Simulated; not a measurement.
Q: These are the eigenvalues of the occupied orbitals of an atom or ion with whole-number occupations (eV). All-electron calculation, scalar-relativistic Kohn-Sham, PBE, spin-polarised, spherical densities, finite nucleus; Fermi nuclear charge, rms radius of each element as measured or else 0.836 A^(1/3) + 0.57 fm. Program: a radial shooting solver on a logarithmic mesh with Libxc functionals.

| orbital | eigenvalue |
|---|---|
| 1s down | -151966.0 |
| 1s up | -151966.0 |
| 2s up | -31224.26 |
| 2s down | -31223.94 |
| 2p up | -25268.16 |
| 2p down | -25267.84 |
| 3s up | -9584.266 |
| 3s down | -9575.952 |
| 3p up | -7963.536 |
| 3p down | -7954.278 |
| 3d up | -6785.847 |
| 3d down | -6778.589 |
| 4s up | -3898.594 |
| 4s down | -3886.454 |
| 4p up | -3347.953 |
| 4p down | -3337.009 |
| 4d up | -2889.284 |
| 4d down | -2878.411 |
| 4f up | -2458.854 |
| 4f down | -2445.776 |

Which element is it, and in what charge state? The configuration may be excited. Open shells, if any, are filled with parallel spins first.

A: Z = 102, nobelium, charge +47: No47+ in [Kr] 4d10 4f9. The list shows which subshells hold electrons but not how many an open one holds; the 1s level, -5584.6 hartree, gives Z - s = 105.7 by -(Z - s)^2/2, which with screening and relativity narrows Z to a few neighbours, and the depths of the outer levels then fix element, charge and occupations together.

Run time: the run behind this took 0.22 s (wall time) on one thread (processor not recorded).
